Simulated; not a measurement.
Born–Oppenheimer molecular dynamics of C3H11NOSi (17 atoms, charge 0, multiplicity 1). It starts from a relaxed structure.

Level of theory: UKS LDA/STO-3G.

- ensemble: NVT, Nosé–Hoover chain
- time step: 0.5 fs
- steps asked: 150
- set temperature: 200 K
- thermostat: time constant 1 fs, chain length 1
- seed: 768044

First frame:

```xyz
17
Properties=species:S:1:pos:R:3
C 2.117 0.761 1.114
N 0.654 0.657 0.789
C 0.368 -0.710 0.259
O 1.236 -0.946 -0.909
Si -1.507 -0.805 -0.097
C -2.042 0.672 -1.097
H 2.767 0.408 0.285
H 2.358 1.813 1.348
H 2.322 0.141 2.006
H 0.501 1.310 -0.036
H 0.626 -1.419 1.087
H 1.049 -1.942 -1.100
H -2.238 -0.868 1.156
H -1.766 -2.026 -0.841
H -3.108 0.611 -1.354
H -1.472 0.741 -2.034
H -1.885 1.602 -0.534
```

(1) What does the run give?

(2) What happens to the structure?

(3) How do temperature and energy run in time?

Results:

(1) All steps were run.

```yaml
steps_done: 150
time_covered: 75 fs
mean_temperature_over_the_second_half: 200 K
spread_of_the_potential_energy_over_the_second_half: 6.0 meV per atom
mean_potential_energy_of_the_second_half_above_the_start: 21.4 meV per atom
```

The conserved energy stayed within 0.3 meV per atom of its start (net change 0.13 meV per atom), so the integration is sound. A run of 0.075 ps of so small a system gives no equilibrium averages. Limits of this set-up: minimal basis.

(2) The same pairs are bonded in the first frame and the last. Pairs count as bonded within 1.25 times the sum of covalent radii (0.12 Å more for H–H). Another seed would give other details.

(3) 
```
time (fs)  T (K)  potential energy less start (eV)  conserved less start (meV/atom)
      0.0    200                             0.000                             0.00
      2.5    182                             0.208                             0.20
      5.0    183                             0.309                             0.10
      7.5    239                             0.411                             0.18
     10.0    128                             0.447                             0.17
     12.5    286                             0.304                             0.10
     15.0    138                             0.298                             0.12
     17.5    231                             0.308                             0.19
     20.0    189                             0.221                             0.04
     22.5    174                             0.463                             0.27
     25.0    235                             0.462                             0.15
     27.5    167                             0.462                             0.15
     30.0    190                             0.441                             0.21
     32.5    220                             0.267                             0.08
     35.0    153                             0.326                             0.16
     37.5    254                             0.342                             0.12
     40.0    164                             0.393                             0.12
     42.5    185                             0.578                             0.24
     45.0    284                             0.574                             0.24
     47.5    128                             0.447                             0.13
     50.0    266                             0.382                             0.18
     52.5    183                             0.220                             0.08
     55.0    170                             0.236                             0.13
     57.5    264                             0.296                             0.16
     60.0    142                             0.277                             0.08
     62.5    255                             0.392                             0.21
     65.0    188                             0.323                             0.12
     67.5    178                             0.297                             0.14
     70.0    235                             0.331                             0.14
     72.5    181                             0.357                             0.17
     75.0    180                             0.389                             0.13
```

The run took 8.8 min on 1 thread of Arm Neoverse V1 (shared host), peak memory 0.12 GiB.
